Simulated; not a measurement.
Isolated molecules relaxed with PBE0-D4/def2-TZVP; ΔE leaves out vibrations. CCSD(T)/CBS is the MP2 limit (def2-TZVPP, def2-QZVPP) plus CCSD(T) − MP2 in def2-TZVPP, frozen cores. For Ge outer-core shells are correlated without core-valence functions, which leaves a few kJ/mol of doubt a bond. Scalar relativity is left out up to krypton. Each species was taken in one conformer, which may not be the lowest.

Reaction (substitution at a C–Ge bond): `[CH3][GeH]([F])[GeH3]` + `O[SiH2]N[SiH3]` → `CN([SiH3])[SiH2]O` + `[F][GeH2][GeH3]`

`[CH3][GeH]([F])[GeH3]`:

Cartesian coordinates in Å:
```
C -0.050 1.712 0.652
Ge 0.662 -0.090 0.495
F 0.387 -0.846 2.055
Ge -0.475 -1.494 -1.126
H -1.119 1.674 0.859
H 0.113 2.263 -0.276
H 0.453 2.235 1.467
H 2.196 -0.087 0.323
H -1.977 -1.544 -0.809
H 0.099 -2.917 -1.104
H -0.289 -0.905 -2.536
```

`O[SiH2]N[SiH3]`:

Cartesian coordinates in Å:
```
O -0.144 -2.265 0.105
Si -0.818 -0.939 -0.598
N 0.168 0.469 -0.552
Si 0.588 1.416 0.832
H 0.688 -2.584 -0.248
H -2.054 -0.734 0.187
H -1.097 -1.184 -2.039
H 0.572 0.748 -1.435
H 2.025 1.285 1.200
H -0.248 0.926 1.956
H 0.321 2.861 0.593
```

`CN([SiH3])[SiH2]O`:

```xyz
14

C     1.468   -0.272   -0.479
N     0.031   -0.155   -0.241
Si   -0.893    0.563   -1.515
Si   -0.601   -0.537    1.311
O    -0.553    0.673    2.428
H     1.926   -0.938    0.258
H     1.979    0.696   -0.424
H     1.668   -0.699   -1.467
H    -0.722   -0.225   -2.767
H    -2.319    0.584   -1.107
H    -0.437    1.952   -1.807
H    -2.039   -0.843    1.165
H     0.204   -1.684    1.813
H     0.289    0.885    2.831
```

`[F][GeH2][GeH3]`:

Z-matrix (Å, degrees):
```
Ge
Ge 1 2.424
F 1 1.750 2 106.5
H 1 1.539 2 114.0 3 -115.9
H 1 1.539 2 114.0 3 115.9
H 2 1.537 1 109.0 3 179.5
H 2 1.534 1 109.7 3 59.9
H 2 1.534 1 109.8 3 -60.8
```

| level | ΔE (eV) |
| --- | --- |
| HF/def2-TZVPP | 0.86 |
| CCSD/def2-TZVPP | 0.88 |

Task: What does CCSD(T)/CBS give? (An estimate is asked.)

Result: Computed: +0.89 eV. The listed levels differ from it by -0.03, -0.01 eV.

Largest T1 diagnostic among the species: 0.012.

The D4 term adds −0.04 eV with B3LYP and −0.02 eV with PBE0; it sums over pairs of atoms, weighted by their polarisabilities, and B3LYP, whose exchange is more repulsive, gets the larger term.

B3LYP here is the variant with VWN-RPA as its local correlation; programs differ in this.

CCSD(T)/CBS has its own doubt, a few kJ/mol and more with outer-core shells, so smaller differences from it don't rank the levels.

Wall times of runs on species here (8 to 14 atoms): PBE0-D4/def2-TZVPP single point (4 runs), 1.8 to 10 s each on 2 to 4 threads, plus one NVIDIA H100 GPU for one of the runs; MP2/def2-QZVPP single point (4 runs), 4.1 to 15 s each on 2 to 4 threads, plus one NVIDIA H100 GPU for 2 of the runs; PBE0-D4/def2-TZVP relaxation (4 runs), 6.5 s to 1.9 min each on 2 to 4 threads, plus one NVIDIA H100 GPU for 2 of the runs; CCSD(T)/def2-TZVPP single point (4 runs), 4.4 to 79 s each on 2 to 4 threads, plus one NVIDIA H100 GPU for 2 of the runs; PBE0-D4/def2-TZVP vibrational analysis, 56 s on 4 threads. They ran on AMD EPYC 7R13 or Arm Neoverse V2. The hosts and some GPUs were shared, and the program was a development build.
